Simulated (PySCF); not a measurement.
**Ra(SH)2 relaxed at several levels**

Computed with PySCF 2.14.0, def2-SVP on the ligands, density fitting, scalar-relativistic core potentials, no spin-orbit coupling, vacuum. Each row is relaxed at its own level from the same template. Distances are means of the shortest metal–ligand contacts, charges and spins Mulliken's; removal energies are rigid, with the ligand's formal charge and no counterpoise, so too large; for an anion taken off a cation in vacuum most of it is the attraction of opposite charges, and multiply charged cations can part far more cheaply with an electron moved from ligand to metal.

| level | basis on the metal | point group | M–SH (Å) | charge on M (e) | dipole (D) | HOMO–LUMO gap (eV) | removal of one SH (eV) | strongest infrared band, degenerate modes summed (cm⁻¹) | unstable modes (below −25 cm⁻¹) |
| --- | --- | --- | --- | --- | --- | --- | --- | --- | --- |
| BP86 | CRENBL with ECP78 | C2, nearly C2v | 2.946 | 0.85 | 6.94 | 2.52 | 7.20 | 268 | 0 |

Task: What does the calculation give for PBE, CRENBL with ECP78?

Result: point group: C2, nearly C2v, M–SH (Å): 2.942, charge on M (e): 0.84, dipole (D): 6.91, HOMO–LUMO gap (eV): 2.36, removal of one SH (eV): 7.30, strongest infrared band, degenerate modes summed (cm⁻¹): 270, unstable modes (below −25 cm⁻¹): 0.
```xyz
5

Ra   -1.7225    0.0000    0.0000
S    -0.0587    0.3722    2.3975
H     1.1652    0.1985    1.8212
S    -0.0587   -0.3722   -2.3975
H     1.1652   -0.1985   -1.8212
```

Moved off a saddle point of the template and relaxed again: BP86, PBE. One start shape was tried for each, so a minimum needn't be the lowest isomer.

Run times: 8 timed runs behind this (inputs of 5 atoms) took 0.5 s to 3 min of wall time each (median 20 s), on 2 threads of Intel Xeon 6975P-C (Granite Rapids) or Intel Xeon Platinum 8259CL (Skylake/Cascade Lake). The hosts were shared with other jobs.
